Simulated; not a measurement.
Reactions of `[SiH3][SiH2][SiH2][SiH2][GeH2][SiH3]`.

Computed with an electronic-structure code on PBE0-D4/def2-TZVP structures; ΔE is electronic, products minus reactants. CCSD(T)/CBS is the MP2 limit (def2-TZVPP, def2-QZVPP) plus CCSD(T) − MP2 in def2-TZVPP, frozen cores. This one scheme is used for every species. Functionals use def2-TZVPP. def2 core potentials past Kr. For Ge, In, Te outer-core shells are correlated without core-valence functions, which leaves a few kJ/mol of doubt a bond. Scalar relativity is left out up to krypton. One conformer a species, not always the lowest.

```csv
reaction,PBE-D4 (kcal/mol),CCSD(T)/CBS(def2) (kcal/mol)
`[SiH3][SiH2][SiH2][SiH2][GeH2][SiH3]` + `B[N](C)[GeH3]` → `[SiH3][GeH2][SiH2][SiH2][GeH3]` + `BN(C)[SiH2][SiH3]`,-9.0,-10.1
`[SiH3][SiH2][SiH2][SiH2][GeH2][SiH3]` + `O[Si]O` → `[SiH3][SiH2][SiH2][SiH2][GeH3]` + `O[Si]O[SiH3]`,-12.1,-16.8
`[SiH3][SiH2][SiH2][SiH2][GeH2][SiH3]` + `CB(C)N` → `CB(C)N[SiH3]` + `[SiH3][SiH2][SiH2][SiH2][GeH3]`,0.6,-3.1
`[SiH3][SiH2][SiH2][SiH2][GeH2][SiH3]` + `OC(O)(O)O` → `OC(O)(O)O[SiH3]` + `[SiH3][SiH2][SiH2][SiH2][GeH3]`,-8.4,-12.9
`[SiH3][SiH2][SiH2][SiH2][GeH2][SiH3]` + `O[CH2][GeH3]` → `O[CH2][GeH2][SiH3]` + `[SiH3][SiH2][SiH2][SiH2][GeH3]`,2.0,2.2
`[SiH3][SiH2][SiH2][SiH2][GeH2][SiH3]` + BH₃ → `B[SiH2][SiH2][SiH3]` + `[SiH3][GeH2][SiH3]`,6.2,7.0
`[SiH3][SiH2][SiH2][SiH2][GeH2][SiH3]` + `[OH][InH2]` → `[SiH3][O][InH2]` + `[SiH3][SiH2][SiH2][SiH2][GeH3]`,-13.6,-19.3
`[SiH3][SiH2][SiH2][SiH2][GeH2][SiH3]` + `[SiH3][SiH2][SiH3]` → `[SiH3][GeH2][SiH3]` + `[SiH3][SiH2][SiH2][SiH2][SiH2][SiH3]`,0.2,0.3
`[SiH3][SiH2][SiH2][SiH2][GeH2][SiH3]` + `ClC[TeH]` → `[SiH3][Te]CCl` + `[SiH3][SiH2][SiH2][SiH2][GeH3]`,-6.9,-8.0
`[SiH3][SiH2][SiH2][SiH2][GeH2][SiH3]` + `C[S][GeH3]` → `C[S][GeH2][SiH3]` + `[SiH3][SiH2][SiH2][SiH2][GeH3]`,1.2,1.4
```

Largest T1 diagnostic: 0.017, for `[OH][InH2]`.

Wall times of runs on species here (4 to 20 atoms): PBE-D4/def2-TZVPP single point (24 runs), 0.65 to 6 s each on 2 to 4 threads, plus one NVIDIA H100 GPU for 4 of the runs; PBE0-D4/def2-TZVP vibrational analysis (17 runs), 3.5 s to 4.8 min each on 2 to 4 threads, plus one NVIDIA H100 GPU for one of the runs. They ran on various AMD EPYC, Arm Neoverse and Intel Xeon processors (where recorded). Some hosts and some GPUs were shared, and the program was a development build.
